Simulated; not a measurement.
Species: Bk LXXVI. Configuration: [Ar] 3d4 (the NIST ground configuration).

Calculated with a radial shooting solver on a logarithmic mesh with Libxc functionals: non-relativistic Kohn-Sham, LB94 model potential, spin-polarised, spherical densities, point nucleus; open shells are filled with parallel spins first (spin-orbit coupling, left out, can overturn this in heavy ions); relativity is left out, which matters for an element this heavy.

Energy parts (hartree):
kinetic: 22779.8365
electron-nucleus: -47768.1301
Hartree: 2465.9012
(The LB94 potential has no energy functional, so no total or exchange-correlation energy is given.)

Orbitals (lengths in bohr, moments of r in powers of bohr; <r^-3> diverges for s and p1/2; r(90%) holds 90 % of the orbital's charge):
\begin{tabular}{lrrrrrr}
orbital & occ. & eigenvalue (hartree) & <r^2> & <1/r> & r(90%) & <r^-3> \\ \hline
1s down & 1 & -4349.739 & 0.0003238 & 96.49 & 0.0277 & - \\
1s up & 1 & -4349.696 & 0.0003238 & 96.49 & 0.0277 & - \\
2s up & 1 & -938.7206 & 0.004881 & 23.09 & 0.0987 & - \\
2s down & 1 & -938.5361 & 0.004873 & 23.11 & 0.0986 & - \\
2p up & 3 & -918.5212 & 0.003574 & 23.11 & 0.0875 & 33690 \\
2p down & 3 & -918.4954 & 0.003568 & 23.12 & 0.0874 & 33720 \\
3s up & 1 & -376.6956 & 0.02678 & 9.604 & 0.222 & - \\
3s down & 1 & -375.5388 & 0.02685 & 9.581 & 0.222 & - \\
3p up & 3 & -367.9727 & 0.02408 & 9.576 & 0.213 & 8622 \\
3p down & 3 & -366.7205 & 0.02414 & 9.558 & 0.214 & 8586 \\
3d up & 4 & -353.3451 & 0.01768 & 9.499 & 0.188 & 1594 \\
3d down & 0 & -352.1212 & 0.01769 & 9.504 & 0.189 & 1598 \\
\end{tabular}

The highest occupied level is 3d up at -9615.0 eV. For comparison, the ionisation energy in NIST's Atomic Spectra Database is 9880 eV (theoretical). In exact Kohn-Sham theory the highest level is minus the ionisation energy, but local and semilocal functionals leave it too shallow, through self-interaction and a potential that decays too fast; potentials with the right tail come closer.

Time and hardware: the calculation behind this took 0.13 s on one thread (processor not recorded).
